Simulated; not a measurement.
Species: Re III. Configuration: [Kr] 4d10 4f14 5s2 5p5 5d5 6s1 (not the ground configuration).

Calculated with a radial shooting solver on a logarithmic mesh with Libxc functionals: scalar-relativistic Kohn-Sham, PBEsol, spin-polarised, spherical densities, point nucleus; open shells are filled with parallel spins first (spin-orbit coupling, left out, can overturn this in heavy ions).

Energy parts (eV):
part                       energy
total                  -454023.85
kinetic                 501802.57
electron-nucleus      -1122546.24
Hartree                 175566.03
exchange-correlation     -8846.21

Orbitals (lengths in bohr, moments of r in powers of bohr; r(max) is where P^2 peaks):
orbital  occ.  eigenvalue (eV)   r(max)   <1/r>
1s up       1        -71664.59  0.01124   88.77
1s down     1        -71664.46  0.01124   88.77
2s up       1        -12444.22  0.06453   20.77
2s down     1        -12443.86  0.06453   20.77
2p up       3        -10863.11  0.05303   18.75
2p down     3        -10862.77  0.05303   18.75
3s up       1        -2898.004   0.1820   7.691
3s down     1        -2897.821   0.1820   7.691
3p up       3        -2431.895   0.1804   7.084
3p down     3        -2431.691   0.1804   7.084
3d up       5        -1903.581   0.1468   6.689
3d down     5        -1903.292   0.1469   6.689
4s up       1        -622.3336   0.4126   3.275
4s down     1        -621.9163   0.4126   3.274
4p up       3        -469.4581   0.4331   2.971
4p down     3        -469.0398   0.4331   2.971
4d up       5        -277.7797   0.4433   2.647
4d down     5        -277.2688   0.4433   2.649
4f up       7         -65.0180   0.4167   2.161
4f down     7         -64.1010   0.4163   2.176
5s up       1        -108.3854   0.9374   1.297
5s down     1        -104.8790   0.9313   1.312
5p up       3         -69.8930    1.058   1.099
5p down     2         -65.6363    1.049   1.114
5d up       5         -26.3662    1.372  0.7676
5d down     0         -21.4857    1.357  0.7651
6s up       1         -22.7973    2.304  0.4988

The highest occupied level is 6s up at -22.797 eV. Spin moment in Bohr magnetons: 7. The density falls to 0.001 e/bohr^3 at r = 3.88 bohr. Summed over all electrons, <r^2> = 45.50 bohr^2, which gives a Langevin (diamagnetic) susceptibility term of -36 x 10^-6 cm^3/mol.

The run behind this needed 0.41 s (wall time) on one thread (processor not recorded).
